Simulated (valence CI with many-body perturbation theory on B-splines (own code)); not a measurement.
## Ra LXXXII: electric-dipole lines

Calculated by relativistic CI+MBPT: five valence electrons over a frozen Dirac-Fock core [He], a basis of 11 s, 11 p, 10 d, 8 f, 5 g, 2 h functions for each j, with the one-electron correlation potential Σ1, the two-electron term Σ2, the three-electron term Σ3, Breit, model QED; selected CI, second order for the rest, scaled by the run's own slope (own B-spline code, finite nucleus).

No measured spectrum was set against this ion. As an estimate, large intervals hold to a few tenths of a per cent, small ones and those within an open d or f shell to about a per cent. Among the levels kept, up to 8500 cm⁻¹ of a level comes from second order outside the variational space, and about a tenth of that is noise between levels of different J, which matters for small intervals.

Lines 151 to 200 of 600 in falling wavelength, among levels below 168820 × 10³ cm⁻¹, chosen from the strongest by gf and those to the six lowest levels. Wavelengths and rates use the calculated energies. Electric multipoles are in the length gauge, E1 and E2 with the static RPA response of the core. Weak lines are less certain than strong ones. Lines between different terms over intervals too small for the method are left out, as are lines whose strength nearly cancels. The highest levels of a list are the least certain.

Levels are named by their leading jj configuration (3d3/2^4 stands for four electrons in 3d with j = 3/2), which in mixed levels can hold well under half, so a name can repeat and another be missing. Letters in brackets count levels of one name in rising energy.

```
λ vac (nm)                               Upper                               Lower   A (s⁻¹)  S (a.u.)
     1.139  (2s 2p1/2 2p3/2^2 3d3/2) J=5/2 [e]  (2s 2p1/2 2p3/2^2 3p1/2) J=5/2 [c]  2.21e+12  9.66e-03
     1.138  (2s 2p1/2 2p3/2^2 3p3/2) J=5/2 [e]     (2s 2p1/2 2p3/2^2 3s) J=3/2 [d]  1.17e+12  5.09e-03
     1.138  (2s 2p1/2^2 2p3/2 3p3/2) J=3/2 [b]     (2s 2p1/2^2 2p3/2 3s) J=3/2 [b]  3.97e+12  1.15e-02
     1.136          (2s^2 2p1/2^2 3p3/2) J=3/2             (2s^2 2p1/2^2 3s) J=1/2  9.07e+12  2.62e-02
     1.135  (2s 2p1/2 2p3/2^2 3p3/2) J=3/2 [e]     (2s 2p1/2 2p3/2^2 3s) J=3/2 [b]  2.70e+12  7.81e-03
     1.134  (2s^2 2p1/2 2p3/2 3p3/2) J=3/2 [b]     (2s^2 2p1/2 2p3/2 3s) J=3/2 [b]  2.73e+12  7.85e-03
     1.132  (2s 2p1/2 2p3/2^2 3p3/2) J=5/2 [b]     (2s 2p1/2 2p3/2^2 3s) J=5/2 [b]  5.75e+12  2.47e-02
     1.132  (2s 2p1/2^2 2p3/2 3p3/2) J=3/2 [a]         (2s 2p1/2^2 2p3/2 3s) J=5/2  1.72e+12  4.94e-03
     1.131  (2s 2p1/2 2p3/2^2 3p3/2) J=5/2 [e]     (2s 2p1/2 2p3/2^2 3s) J=3/2 [b]  5.30e+12  2.27e-02
     1.125  (2s^2 2p1/2 2p3/2 3p3/2) J=5/2 [b]     (2s^2 2p1/2 2p3/2 3s) J=3/2 [b]  4.59e+12  1.94e-02
     1.124  (2s 2p1/2^2 2p3/2 3p3/2) J=3/2 [b]         (2s 2p1/2^2 2p3/2 3s) J=1/2  5.13e+12  1.44e-02
     1.118  (2s^2 2p1/2 2p3/2 3p3/2) J=3/2 [b]         (2s^2 2p1/2 2p3/2 3s) J=1/2  2.87e+12  7.93e-03
     1.118  (2s 2p1/2^2 2p3/2 3p3/2) J=1/2 [b]         (2s 2p1/2^2 2p3/2 3s) J=1/2  7.39e+12  1.02e-02
     1.116  (2s^2 2p1/2 2p3/2 3p3/2) J=5/2 [b]         (2s^2 2p1/2 2p3/2 3s) J=5/2  4.79e+12  1.97e-02
     1.113  (2s 2p1/2 2p3/2^2 3p3/2) J=3/2 [b]     (2s 2p1/2 2p3/2^2 3s) J=3/2 [a]  1.91e+12  5.20e-03
     1.109  (2s 2p1/2^2 2p3/2 3p3/2) J=5/2 [a]         (2s 2p1/2^2 2p3/2 3s) J=5/2  4.96e+12  2.01e-02
     1.106  (2s^2 2p1/2 2p3/2 3p3/2) J=3/2 [b]     (2s^2 2p1/2 2p3/2 3s) J=3/2 [a]  3.20e+12  8.53e-03
     1.104  (2s 2p1/2 2p3/2^2 3p3/2) J=1/2 [d]     (2s 2p1/2 2p3/2^2 3s) J=3/2 [d]  3.32e+12  4.41e-03
     1.100      (2s^2 2p3/2^2 3p3/2) J=3/2 [a]             (2s^2 2p3/2^2 3s) J=3/2  7.11e+12  1.87e-02
     1.099  (2s 2p1/2 2p3/2^2 3p3/2) J=3/2 [f]     (2s 2p1/2 2p3/2^2 3s) J=3/2 [c]  5.70e+12  1.49e-02
     1.095  (2s 2p1/2 2p3/2^2 3p3/2) J=5/2 [b]         (2s 2p1/2 2p3/2^2 3s) J=7/2  2.26e+12  8.78e-03
     1.095  (2s 2p1/2 2p3/2^2 3p3/2) J=1/2 [d]     (2s 2p1/2 2p3/2^2 3s) J=1/2 [b]  4.62e+12  5.98e-03
     1.094  (2s^2 2p1/2 2p3/2 3p3/2) J=1/2 [b]     (2s^2 2p1/2 2p3/2 3s) J=3/2 [b]  8.01e+12  1.04e-02
     1.087      (2s^2 2p3/2^2 3p3/2) J=3/2 [a]             (2s^2 2p3/2^2 3s) J=5/2  1.85e+12  4.68e-03
    0.6435          (2s^2 2p1/2^2 5p1/2) J=1/2          (2s^2 2p1/2^2 4d3/2) J=3/2  2.38e+13  6.27e-03
    0.6387             (2s^2 2p1/2^2 5s) J=1/2          (2s^2 2p1/2^2 4p3/2) J=3/2  4.73e+13  1.22e-02
    0.6128          (2s^2 2p1/2^2 5p3/2) J=3/2          (2s^2 2p1/2^2 4d5/2) J=5/2  1.22e+13  5.55e-03
    0.6002          (2s^2 2p1/2^2 5g7/2) J=7/2          (2s^2 2p1/2^2 4f7/2) J=7/2  6.74e+12  5.76e-03
    0.5964          (2s^2 2p1/2^2 5g9/2) J=9/2          (2s^2 2p1/2^2 4f7/2) J=7/2  1.91e+14  2.00e-01
    0.5884          (2s^2 2p1/2^2 5f5/2) J=5/2          (2s^2 2p1/2^2 4d5/2) J=5/2  7.88e+12  4.75e-03
    0.5876          (2s^2 2p1/2^2 5g7/2) J=7/2          (2s^2 2p1/2^2 4f5/2) J=5/2  1.88e+14  1.51e-01
    0.5821          (2s^2 2p1/2^2 5f7/2) J=7/2          (2s^2 2p1/2^2 4d5/2) J=5/2  1.16e+14  9.06e-02
    0.5666          (2s^2 2p1/2^2 5d3/2) J=3/2          (2s^2 2p1/2^2 4p3/2) J=3/2  1.18e+13  4.25e-03
    0.5614          (2s^2 2p1/2^2 5f5/2) J=5/2          (2s^2 2p1/2^2 4d3/2) J=3/2  1.10e+14  5.74e-02
    0.5533          (2s^2 2p1/2^2 5d5/2) J=5/2          (2s^2 2p1/2^2 4p3/2) J=3/2  6.31e+13  3.17e-02
    0.5311             (2s^2 2p1/2^2 5s) J=1/2          (2s^2 2p1/2^2 4p1/2) J=1/2  1.39e+13  2.06e-03
    0.5124          (2s^2 2p1/2^2 5p1/2) J=1/2             (2s^2 2p1/2^2 4s) J=1/2  4.08e+13  5.42e-03
    0.4803          (2s^2 2p1/2^2 5d3/2) J=3/2          (2s^2 2p1/2^2 4p1/2) J=1/2  4.07e+13  8.90e-03
    0.4737          (2s^2 2p1/2^2 5p3/2) J=3/2             (2s^2 2p1/2^2 4s) J=1/2  1.73e+13  3.64e-03
    0.3466  (2s 2p1/2 2p3/2^2 3d5/2) J=9/2 [a]  (2s^2 2p1/2 2p3/2 3d5/2) J=7/2 [a]  1.39e+13  2.86e-03
    0.3466  (2s 2p1/2 2p3/2^2 3p3/2) J=7/2 [a]  (2s^2 2p1/2 2p3/2 3p3/2) J=5/2 [a]  1.53e+13  2.52e-03
    0.3464  (2s 2p1/2 2p3/2^2 3d5/2) J=9/2 [b]  (2s^2 2p1/2 2p3/2 3d5/2) J=7/2 [b]  8.79e+12  1.80e-03
    0.3464  (2s 2p1/2 2p3/2^2 3p3/2) J=7/2 [b]  (2s^2 2p1/2 2p3/2 3p3/2) J=5/2 [b]  1.30e+13  2.13e-03
    0.3464     (2s 2p1/2 2p3/2^2 3s) J=5/2 [a]     (2s^2 2p1/2 2p3/2 3s) J=3/2 [a]  1.77e+13  2.18e-03
    0.3455  (2s 2p1/2 2p3/2^2 3d3/2) J=5/2 [a]  (2s^2 2p1/2 2p3/2 3d3/2) J=3/2 [a]  1.15e+13  1.40e-03
    0.3451  (2s 2p1/2 2p3/2^2 3p1/2) J=5/2 [a]  (2s^2 2p1/2 2p3/2 3p1/2) J=3/2 [a]  1.69e+13  2.06e-03
    0.3447  (2s 2p1/2 2p3/2^2 3d3/2) J=7/2 [a]  (2s^2 2p1/2 2p3/2 3d3/2) J=5/2 [a]  1.29e+13  2.08e-03
    0.3440     (2s 2p1/2 2p3/2^2 3d5/2) J=11/2      (2s^2 2p1/2 2p3/2 3d5/2) J=9/2  1.47e+13  3.54e-03
    0.3438         (2s 2p1/2 2p3/2^2 3s) J=7/2         (2s^2 2p1/2 2p3/2 3s) J=5/2  1.75e+13  2.82e-03
    0.3436  (2s 2p1/2 2p3/2^2 3p1/2) J=5/2 [b]  (2s^2 2p1/2 2p3/2 3p1/2) J=3/2 [b]  1.60e+13  1.92e-03
```

The calculation behind this took 2.6 min on one thread of Intel Xeon Platinum 8488C (Sapphire Rapids). The host was shared, so the time is rough.
